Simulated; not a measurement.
cis-Pd(acnac)2 (C10H16N2O2Pd). The state is a singlet with charge 0. Geometry PBE-D4/def2-SVP.

| atom | x (Å) | y (Å) | z (Å) |
| --- | --- | --- | --- |
| C1 | 1.540 | -2.500 | -0.559 |
| C2 | 2.808 | -3.310 | -0.397 |
| C3 | 0.464 | -3.033 | -1.297 |
| C4 | -0.778 | -2.392 | -1.529 |
| C5 | -1.827 | -3.111 | -2.351 |
| C6 | 1.038 | 2.303 | 1.597 |
| C7 | 2.160 | 2.931 | 2.395 |
| C8 | -0.169 | 3.008 | 1.421 |
| C9 | -1.297 | 2.548 | 0.698 |
| C10 | -2.516 | 3.443 | 0.603 |
| N11 | -1.084 | -1.187 | -1.067 |
| N12 | -1.353 | 1.372 | 0.087 |
| O13 | 1.574 | -1.354 | 0.022 |
| O14 | 1.314 | 1.135 | 1.138 |
| Pd15 | 0.063 | -0.005 | 0.025 |
| H16 | 2.754 | -4.291 | -0.904 |
| H17 | 3.666 | -2.735 | -0.802 |
| H18 | 3.012 | -3.465 | 0.682 |
| H19 | 0.599 | -4.032 | -1.731 |
| H20 | -1.473 | -4.101 | -2.693 |
| H21 | -2.101 | -2.515 | -3.246 |
| H22 | -2.753 | -3.263 | -1.757 |
| H23 | -2.025 | -0.866 | -1.324 |
| H24 | 1.892 | 3.926 | 2.796 |
| H25 | 2.438 | 2.260 | 3.233 |
| H26 | 3.061 | 3.027 | 1.754 |
| H27 | -0.243 | 4.001 | 1.882 |
| H28 | -2.383 | 4.379 | 1.174 |
| H29 | -3.416 | 2.923 | 0.996 |
| H30 | -2.723 | 3.711 | -0.454 |
| H31 | -2.243 | 1.191 | -0.392 |

In the def2 sets Pd takes a core potential; there is no spin–orbit coupling. Single mean-field runs in def2-TZVP are fitted with def2-universal-jkfit. Another isomer (singlet) lies 0.13 eV lower at PBE0-D4/def2-TZVP; other spin states weren't run for this one.

Q: Estimate the orbital energies around the gap (eV) with PBE-D4/def2-SVP, PBE-D4/def2-TZVP, r2SCAN-D4/def2-TZVP, PBE0-D4/def2-SVP, PBE0-D4/def2-TZVP.

A: 
```json
{"orbital": "HOMO−5", "PBE-D4/def2-SVP": "-6.07", "PBE-D4/def2-TZVP": "-6.16", "r2SCAN-D4/def2-TZVP": "-6.39", "PBE0-D4/def2-SVP": "-7.63", "PBE0-D4/def2-TZVP": "-7.68"}
{"orbital": "HOMO−4", "PBE-D4/def2-SVP": "-5.62", "PBE-D4/def2-TZVP": "-5.72", "r2SCAN-D4/def2-TZVP": "-5.97", "PBE0-D4/def2-SVP": "-7.24", "PBE0-D4/def2-TZVP": "-7.31"}
{"orbital": "HOMO−3", "PBE-D4/def2-SVP": "-5.52", "PBE-D4/def2-TZVP": "-5.61", "r2SCAN-D4/def2-TZVP": "-5.79", "PBE0-D4/def2-SVP": "-6.98", "PBE0-D4/def2-TZVP": "-7.03"}
{"orbital": "HOMO−2", "PBE-D4/def2-SVP": "-5.12", "PBE-D4/def2-TZVP": "-5.24", "r2SCAN-D4/def2-TZVP": "-5.40", "PBE0-D4/def2-SVP": "-6.51", "PBE0-D4/def2-TZVP": "-6.57"}
{"orbital": "HOMO−1", "PBE-D4/def2-SVP": "-4.96", "PBE-D4/def2-TZVP": "-5.06", "r2SCAN-D4/def2-TZVP": "-5.27", "PBE0-D4/def2-SVP": "-6.20", "PBE0-D4/def2-TZVP": "-6.29"}
{"orbital": "HOMO", "PBE-D4/def2-SVP": "-4.23", "PBE-D4/def2-TZVP": "-4.36", "r2SCAN-D4/def2-TZVP": "-4.51", "PBE0-D4/def2-SVP": "-5.43", "PBE0-D4/def2-TZVP": "-5.52"}
{"orbital": "LUMO", "PBE-D4/def2-SVP": "-1.70", "PBE-D4/def2-TZVP": "-1.81", "r2SCAN-D4/def2-TZVP": "-1.70", "PBE0-D4/def2-SVP": "-0.77", "PBE0-D4/def2-TZVP": "-0.87"}
{"orbital": "LUMO+1", "PBE-D4/def2-SVP": "-1.62", "PBE-D4/def2-TZVP": "-1.76", "r2SCAN-D4/def2-TZVP": "-1.61", "PBE0-D4/def2-SVP": "-0.65", "PBE0-D4/def2-TZVP": "-0.80"}
{"orbital": "LUMO+2", "PBE-D4/def2-SVP": "-1.48", "PBE-D4/def2-TZVP": "-1.64", "r2SCAN-D4/def2-TZVP": "-1.50", "PBE0-D4/def2-SVP": "-0.57", "PBE0-D4/def2-TZVP": "-0.65"}
{"orbital": "LUMO+3", "PBE-D4/def2-SVP": "0.00", "PBE-D4/def2-TZVP": "-0.40", "r2SCAN-D4/def2-TZVP": "0.22", "PBE0-D4/def2-SVP": "0.81", "PBE0-D4/def2-TZVP": "0.38"}
{"orbital": "LUMO+4", "PBE-D4/def2-SVP": "0.57", "PBE-D4/def2-TZVP": "0.33", "r2SCAN-D4/def2-TZVP": "0.84", "PBE0-D4/def2-SVP": "1.32", "PBE0-D4/def2-TZVP": "1.08"}
{"orbital": "LUMO+5", "PBE-D4/def2-SVP": "0.78", "PBE-D4/def2-TZVP": "0.45", "r2SCAN-D4/def2-TZVP": "1.04", "PBE0-D4/def2-SVP": "1.58", "PBE0-D4/def2-TZVP": "1.23"}
```

Wall times with 31 atoms in the input: PBE0-D4/def2-SVP single point, 2.3 s; PBE-D4/def2-SVP single point, 2.4 s; PBE0-D4/def2-TZVP single point, 2.8 s; r2SCAN-D4/def2-TZVP single point, 3.5 s; PBE-D4/def2-TZVP single point, 3.7 s. They ran on one NVIDIA H100 GPU, with 2 threads of AMD EPYC 7R13. Launch command: `dft run in.yaml --threads 2 --pin off --events-out ev --progress --plain --max-ram 22528MiB --backend cuda --devices 0, --max-vram 18GiB`. Each time covers all that its run computed. The hosts and some GPUs were shared with other jobs. The program was a development build.
